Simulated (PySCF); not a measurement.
Zero-point energy (kcal/mol) of eight halogen compounds: PBE-D3(BJ) beside B3LYP-D3(BJ), computed with PySCF for isolated molecules in the bases named; differences from unrounded values. The eight are the first of their class met in an unordered collection, after screening for sound electronic states; none was chosen by its value. Each level has its own optimised geometry.

```csv
molecule,basis,B3LYP-D3(BJ),PBE-D3(BJ),difference
"C₄H₃F, SMILES C#C/C=C\F",def2-SVP,33.95,(withheld),(withheld)
"(Z)-1-bromo-2-chloroethene (C2H2BrCl), SMILES Cl/C=C\Br",def2-SVP,20.96,(withheld),(withheld)
"C4H5FO, SMILES O=C[C@@H]1C[C@H]1F",def2-SVP,51.85,(withheld),(withheld)
"C3H4F2O, SMILES FC(C(C)=O)F",def2-SVP,43.55,42.20,-1.35
"C2H6ClNSe, SMILES CN(C)[Se]Cl",def2-SVP,52.25,50.81,-1.44
"(E)-1,1-difluorobut-2-ene (C₄H₆F₂), SMILES C(F)(F)/C=C/C",def2-SVP,58.59,56.92,-1.67
"C5H4F2O, SMILES C1(OC(C1)=C=C)(F)F",def2-SVP,50.23,48.71,-1.52
"C3H6BrF, SMILES CC[C@H](F)Br",def2-SVP,54.38,52.92,-1.46
```

Problem. What belongs in the gaps? (An estimate is asked for; the answer gives what the named calculation found.)

Solution. 
- (Z)-1-bromo-2-chloroethene (C2H2BrCl), SMILES Cl/C=C\Br, PBE-D3(BJ): 20.39
- (Z)-1-bromo-2-chloroethene (C2H2BrCl), SMILES Cl/C=C\Br, difference: -0.57
- C₄H₃F, SMILES C#C/C=C\F, PBE-D3(BJ): 32.91
- C₄H₃F, SMILES C#C/C=C\F, difference: -1.04
- C4H5FO, SMILES O=C[C@@H]1C[C@H]1F, PBE-D3(BJ): 50.35
- C4H5FO, SMILES O=C[C@@H]1C[C@H]1F, difference: -1.50

PBE-D3(BJ) lies below B3LYP-D3(BJ) in 8 and above it in 0 of the eight; the mean signed difference is -1.32 and the largest -1.67 kcal/mol.
